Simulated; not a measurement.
Task: The mean radii <r> (bohr) of the occupied orbitals of an atom or ion are listed with their occupations. Method: scalar-relativistic Kohn-Sham, SOGGA, spin-polarised, spherical densities, point nucleus; computed with a radial shooting solver on a logarithmic mesh with Libxc functionals.

| orbital | occ. | <r> |
|---|---|---|
| 1s up | 1 | 0.009895 |
| 1s down | 1 | 0.009895 |
| 2s up | 1 | 0.04163 |
| 2s down | 1 | 0.04163 |
| 2p up | 3 | 0.04206 |
| 2p down | 3 | 0.04206 |
| 3s up | 1 | 0.1088 |
| 3s down | 1 | 0.1088 |
| 3p up | 3 | 0.1187 |
| 3p down | 3 | 0.1187 |
| 3d up | 5 | 0.1095 |
| 3d down | 5 | 0.1095 |
| 4s up | 1 | 0.2323 |
| 4s down | 1 | 0.2323 |
| 4p up | 3 | 0.2613 |
| 4p down | 3 | 0.2613 |
| 4d up | 5 | 0.2698 |
| 4d down | 5 | 0.2698 |
| 4f up | 7 | 0.2564 |
| 4f down | 7 | 0.2564 |
| 5s up | 1 | 0.4595 |
| 5s down | 1 | 0.4595 |
| 5p up | 3 | 0.5332 |
| 5p down | 3 | 0.5332 |
| 5d up | 5 | 0.6029 |
| 5d down | 5 | 0.6029 |
| 6s up | 1 | 0.9462 |
| 6s down | 1 | 0.9461 |
| 5f up | 7 | 0.7304 |
| 5f down | 7 | 0.7303 |
| 6p up | 3 | 1.200 |
| 6p down | 3 | 1.198 |
| 7s up | 1 | 2.543 |
| 6d up | 5 | 1.867 |
| 6d down | 5 | 1.852 |

Name the element and its charge. Open shells, if any, are filled with parallel spins first.

Result: Z = 111, roentgenium, charge 0: Rg in [Rn] 5f14 6d10 7s1. The 1s radius gives Z: for a bare nucleus <r> = (2 gamma + 1)/(2Z) with gamma = sqrt(1 - (Z/c)^2), 0.009788 bohr for Z = 111, and screening makes it slightly larger (0.009895 here). The occupations add up to 111, and the charge is Z minus that.

The calculation behind this took 0.44 s of wall time on one thread (processor not recorded).
